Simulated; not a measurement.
Reaction (ligand exchange at the Si–C bond): `C[SiH](N)C=N` + H₂S → `C[SiH](N)S` + `C=N`

Program: an electronic-structure code. Geometries: PBE0-D4/def2-TZVP. ΔE: electronic, gas phase. CCSD(T)/CBS adds triple-zeta CCSD(T) − MP2 to the extrapolated MP2 energy (def2 sets, frozen cores). This one scheme is used for every species. One conformer a species, not always the lowest.

| species | CCSD(T)/CBS(def2) energy (Eh) |
| --- | --- |
| `C[SiH](N)C=N` | -479.42348 |
| H₂S | -398.97279 |
| `C[SiH](N)S` | -783.89968 |
| `C=N` | -94.52360 |

Task: Work out ΔE.

Result: ΔE = (-783.89968) + (-94.52360) − (-479.42348) − (-398.97279) = -0.02701 Eh = -16.9 kcal/mol.

Largest T1 diagnostic among the species: 0.012.

From PBE to PBE0 (25 % exact exchange), in def2-TZVPP and without D4, ΔE moves by −0.7 kcal/mol. In def2-TZVPP, CCSD(T) changes the Hartree–Fock value by +2.0 kcal/mol (the triples alone add +0.2 kcal/mol) and MP2 changes it by +0.8 kcal/mol.

Wall-clock times of runs on species here (3 to 13 atoms): PBE0-D4/def2-TZVPP single point (4 runs), 0.25 to 2.8 s each; CCSD(T)/def2-TZVPP single point (4 runs), 0.3 s to 3.3 min each. They ran on 2 to 4 threads of Arm Neoverse V2 (where recorded). Some hosts were shared, and the program was a development build.
